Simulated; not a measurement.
Values are calculated unless marked as measured or tabulated.
Neutral oganesson, [Rn] 5f14 6d10 7s2 7p6. Level of theory: non-relativistic Kohn-Sham, r2SCAN, spin-polarised, spherical densities, point nucleus; meta-GGA in the generalised Kohn-Sham scheme (a radial shooting solver on a logarithmic mesh with Libxc functionals). Every spin shell is full or empty, so the densities are truly spherical. Functionals are evaluated on that one density, not self-consistently. Rank these exchange functionals by their error against the exact value of the orbitals, and give that value: LDA, B88, PW91, WC, SOGGA, B86b, EV93, SCAN, r2SCAN, MS2, Tao-Mo, TASK, MVS.

Answer. Exact: -645.786 hartree. From best to worst, with 100 (|E| - |E exact|)/|E exact| (equal figures are ties): B88 0.00, PW91 -0.01, MVS -0.02, B86b -0.07, SCAN -0.09, r2SCAN -0.30, WC -0.57, EV93 -0.64, MS2 -0.72, Tao-Mo -0.85, SOGGA -1.58, TASK -1.61, LDA -3.23.

Timing: the run behind this took 0.37 s on one thread (processor not recorded).
